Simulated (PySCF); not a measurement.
Species: C7H10N4.
Cartesian coordinates in Å at the GFN2-xTB level; atoms count from 1:
```xyz
21
C7H10N4 angstrom
C     -1.6937    1.5477    0.8185
C     -1.7079    0.4762   -0.2649
C     -0.8830   -0.7523    0.1290
C     -0.9909   -1.8670   -0.9079
N      0.4992   -0.3733    0.2708
N      1.1501   -0.5197    1.3977
C      2.3687   -0.0758    1.1497
C      2.4022    0.3426   -0.1949
C      3.4812    0.8862   -0.9091
N      4.3865    1.3258   -1.4573
N      1.1877    0.1319   -0.7092
H     -2.0892    1.1553    1.7529
H     -0.6828    1.9059    0.9996
H     -2.3024    2.3957    0.5162
H     -1.3010    0.8812   -1.1932
H     -2.7340    0.1565   -0.4513
H     -1.1874   -1.1149    1.1160
H     -0.6361   -1.5102   -1.8719
H     -0.3922   -2.7247   -0.6094
H     -2.0252   -2.1841   -1.0069
H      3.1415   -0.0661    1.8890
```

Probes without a nucleus sit at each ring's centroid and 1 Å off its mean plane on both sides; NICS is minus the shielding there, NICSzz its component along the normal. Level: GIAO PBE0/pcSseg-1 (PySCF, non-relativistic, gas phase) on the GFN2-xTB geometry, one conformer.

Ring bond lengths (Å), with Mayer bond orders in brackets: N5–N6 1.310 (1.24), N6–C7 1.320 (1.52), C7–C8 1.409 (1.27), C8–N11 1.336 (1.38), N11–N5 1.300 (1.27).

Give the NICS values of each ring in ppm.

```tsv
ring	type	NICS(0)	NICS(1), two faces	NICS(1)zz, two faces	rms pucker (Å)	centre to ring atoms, mean (Å)
N5–N6–C7–C8–N11	5-membered ring with 3 N; formal bonds all aromatic	-13.8	-13.3 / -13.2	-32.7 / -32.7	0.00	1.13
```

What do they say, and how far can they be read as aromaticity?

- N5–N6–C7–C8–N11: mean NICS(1)zz -32.7 ppm, shielded. The ring is flat and has no four-coordinate atom; by the NICS criterion it is aromatic.

How equal are the bonds by HOMA? Use HOMA with the parameters of Krygowski (1993).

- N5–N6–C7–C8–N11: HOMA 0.97; the largest term is that of C7–C8, α(R − Ropt)² = 0.11. The geometric and the magnetic index point the same way.

What are the shieldings of the ring atoms and their hydrogens in the same run (means over atoms taken as equivalent)?

```tsv
atoms	environment	σ isotropic (ppm)
N5	pyrrole-type nitrogen	-27.0
N6	pyridine-type nitrogen	-99.3
C7	aromatic CH next to a ring nitrogen	42.3
C8	substituted aromatic carbon	58.9
N11	pyridine-type nitrogen	-99.0
H21	aromatic hydrogen	23.83
```

Time and hardware: the PBE0/pcSseg-1 NMR shielding run behind this (21 atoms in its input) needed 2.7 min of wall time on one thread (processor not recorded).
